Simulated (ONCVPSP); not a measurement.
Building the ONCV potential for Pu (Z = 94) (PBE, scalar-relativistic).

- Element: Pu (Z = 94)
- Generator: ONCVPSP 4.0.1
- Type: optimised norm-conserving Vanderbilt (ONCV)
- Functional: PBE
- Relativity: scalar-relativistic
- Frozen core: [Xe] 4f14 5d10
- Valence charge: 16
- Reference configuration: 5f6 6s2 6p6 7s1.5 (charge +0.5)
- Partial waves: 6s+7s: rc 2.10 bohr, ncon 4, nbas 9, qcut 7.6 1/bohr, 2 projectors; 6p: rc 2.60 bohr, ncon 5, nbas 8, qcut 5.2 1/bohr, 2 projectors, debl 0.8 Ha; d scattering state at 0.39 Ha: rc 2.55 bohr, ncon 3, nbas 7, qcut 4.1 1/bohr, 1 projector; 5f: rc 1.45 bohr, ncon 4, nbas 9, qcut 12.3 1/bohr, 2 projectors, debl 2.9 Ha
- Local potential: polynomial inside 1.05 bohr (lpopt 4, dvloc0 0 Ha)
- Core correction: none

All-electron outer shells of the reference configuration (PBE, scalar-relativistic, ld1.x):

| shell | level (eV) | outermost node (bohr) | outermost maximum (bohr) |
| --- | --- | --- | --- |
| 6s | -51.98 | 0.75 | 1.29 |
| 6p | -25.35 | 0.85 | 1.56 |
| 7s | -6.30 | 1.69 | 3.38 |
| 5f | -4.90 | 0.42 | 0.99 |

(1) Is a potential produced?

## Answers

(1) No. ONCVPSP 4.0.1 stopped with "ERROR pspot: first pseudo wave function has node, program will stop": the optimised pseudo-wave of the first projector has a node, so the radial equation cannot be inverted for a potential. It happened in the s channel.

Cost: the ONCVPSP run behind this lasted 0.31 s of wall time on one thread (processor not recorded). The command was `oncvpsp.x < Pu.dat > Pu.out`.
